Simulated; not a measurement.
Dispersion coefficients C6 (hartree bohr^6) between ground-configuration atoms and ions, from the Casimir-Polder integral (3/pi) of alpha_A(iw) alpha_B(iw). Method: scalar-relativistic Kohn-Sham, LDA (Slater exchange, Perdew-Wang correlation), spin-polarised, spherical densities, finite nucleus; open shells are filled with parallel spins first (spin-orbit coupling, left out, can overturn this in heavy ions); Fermi nuclear charge, rms radius of each element as measured or else 0.836 A^(1/3) + 0.57 fm; computed with a radial shooting solver on a logarithmic mesh with Libxc functionals. Response by self-consistent Sternheimer equations with the Hartree and adiabatic LDA kernel, the relativistic mass of each level held fixed and spin-orbit coupling left out. For heavy and open-shell atoms this level of theory can miss by tens of per cent.

\begin{tabular}{lrrrrr}
C6 & Ra & Ir2+ & Pa3+ & Sr & In \\ \hline
Ra & 4159 &  &  &  &  \\
Ir2+ & 387.1 & 69.42 &  &  &  \\
Pa3+ & 418.0 & 74.99 & 81.32 &  &  \\
Sr & 3383 & 304.0 & 328.1 & 2755 &  \\
In & 1702 & 189.1 & 202.7 & 1375 & 733.2 \\
\end{tabular}

Static polarisabilities (bohr^3): Ra ([Rn] 7s2) 218.4, Ir2+ ([Xe] 4f14 5d7) 10.61, Pa3+ ([Rn] 5f2) 12.51, Sr ([Kr] 5s2) 178.4, In ([Kr] 4d10 5s2 5p1) 73.22. The combination rule 2 Ca Cb / ((alpha_b/alpha_a) Ca + (alpha_a/alpha_b) Cb) gives 174.0 for Ir2+-In, against 189.1 from the integral.

Run times: 5 timed runs behind this took 1.1 to 2.3 s of wall time each (median 1.9 s), on one thread (processor not recorded).
